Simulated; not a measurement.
C₂H₂N (SMILES [CH2]C#N), doublet (typed; the unrestricted solution is spin-contaminated), at a GFN2-xTB geometry.

Here is a job for the program.
Input:
```yaml
crystal:
  periodic: [false, false, false]
  atoms:
    - {symbol: C, position_ang: [0.00333613, -0.16861170, -1.16204150]}
    - {symbol: C, position_ang: [-0.00051194, 0.02587429, 0.17832093]}
    - {symbol: N, position_ang: [-0.00381510, 0.19281948, 1.32887713]}
    - {symbol: H, position_ang: [0.93232340, -0.24906440, -1.69689616]}
    - {symbol: H, position_ang: [-0.92256280, -0.24424744, -1.70292033]}
basis:
  gaussian:
    orbitals: cc-pVDZ
magnetization: {spin_polarized: true, initial_magnetization: 1}
correlation: {method: mp2, electrons: all}
```

Task: What number of basis functions does MP2/cc-pVDZ run with an electronic-structure code give?

Result: 52

Task: What total energy does MP2/cc-pVDZ give?

Result: -131.6931 Eh

Task: What SCF-reference <S^2> does MP2/cc-pVDZ give?

Result: 0.929
